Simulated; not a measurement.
The numbers below are computed, except where a source is named.
Np LXII, configuration [Ar] 3d10 4s2 4p1.5 5p0.5 (fractional occupations, a model configuration). Code: a radial shooting solver on a logarithmic mesh with Libxc functionals. Model: Dirac Kohn-Sham, PBEsol, spin-unpolarised, spherical densities, finite nucleus; open shells fill j = l - 1/2 first; Fermi nuclear charge, rms radius 5.7436 fm.

Spin-orbit splittings of the eigenvalues, e(l+1/2) - e(l-1/2), with zeta = 2 splitting/(2l+1) and mean radii in bohr:

shell  occ.  splitting (eV)  zeta (eV)  <r> j=l-1/2  <r> j=l+1/2
2p        6            4053       2702      0.04486      0.05516
3p        6           976.2      650.8       0.1334       0.1507
3d       10           200.6      80.22       0.1295       0.1346
4p      1.5           340.9      227.3       0.2763       0.3006
4d        0           71.19      28.47       0.2858       0.2923
4f        0           23.29      6.653       0.2618       0.2648
5p      0.5           158.0      105.3       0.4693       0.5006
6p        0               ?          ?       0.7105       0.7484

Estimate the 6p splitting.

Answer. 86.55 eV (zeta = 57.70 eV).

Time and hardware: the run behind this took 0.09 s on one thread of Arm Neoverse V2. The host was shared with other jobs.
